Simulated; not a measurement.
The same redistribution along the group Mg, Zn, Cd.

Program: an electronic-structure code. Geometries: PBE0-D4/def2-TZVP. ΔE: electronic, gas phase. CCSD(T)/CBS is the MP2 limit (def2-TZVPP, def2-QZVPP) plus CCSD(T) − MP2 in def2-TZVPP, frozen cores. DFT in def2-TZVPP. Elements past krypton have def2 core potentials. For Cd, Mg outer-core shells are correlated without core-valence functions, which leaves a few kJ/mol of doubt a bond. Scalar relativity is left out up to krypton. Each species was taken in one conformer, which may not be the lowest.

```tsv
reaction	CCSD(T)/CBS(def2) (kcal/mol)
`[F][Mg][O][SiH3]` + `CO[SiH3]` → `C[O][Mg][F]` + disiloxane	5.1
`[F][Zn][O][SiH3]` + `CO[SiH3]` → `C[O][Zn][F]` + disiloxane	?
`[F][Cd][O][SiH3]` + `CO[SiH3]` → `C[O][Cd][F]` + disiloxane	2.8
```

Task: Fill in the missing values. (Best estimate.)

Result: the program gave: `[F][Zn][O][SiH3]` + `CO[SiH3]` → `C[O][Zn][F]` + disiloxane: +3.3 kcal/mol.

Largest T1 diagnostic: 0.018, for `C[O][Cd][F]`.

Wall times of runs on species here (7 to 9 atoms): PBE0-D4/def2-TZVPP single point (8 runs), 1.2 to 9.6 s each; PBE0-D4/def2-TZVP vibrational analysis (7 runs), 40 s to 2.3 min each. They ran on 2 to 4 threads of Arm Neoverse V2 (where recorded). Some hosts were shared with other jobs. The program was a development build.
